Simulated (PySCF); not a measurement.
AlCl3H3N, charge +1, multiplicity 2. Atoms are numbered in the order given.

```xyz
8

Al     0.0000     0.0000    -0.1373
Cl    -0.7854     1.8852     0.4727
Cl     2.0253    -0.2624     0.4727
Cl    -1.2399    -1.6228     0.4727
N      0.0000     0.0000    -2.1117
H      0.3423    -0.8835    -2.5136
H      0.5940     0.7382    -2.5136
H     -0.9363     0.1453    -2.5136
```
Charge +1, spin multiplicity 2.

Geometry: r2SCAN-D4/def2-SVP. The spin state was assumed, not searched. The isomer is the one that the SMILES or the coordinates give; other isomers of the formula were not compared.

Method: PBE/def2-TZVP in PySCF.

Isolated molecule, no solvent.

```json
{
  "total_energy": "-1678.79770 hartree",
  "point_group": "C3",
  "α spin, highest occupied and lowest empty level": "-13.02 and -5.84 eV",
  "β spin, highest occupied and lowest empty level": "-12.85 and -12.53 eV",
  "dipole_moment_about_the_centre_of_nuclear_charge": "6.28 D",
  "mean_static_polarisability": "93.7 bohr³ (13.89 Å³)",
  "polarisability_principal_values": "58.0, 111.6, 111.6 bohr³",
  "⟨S²⟩": "0.752 (pure state 0.75)"
}
```
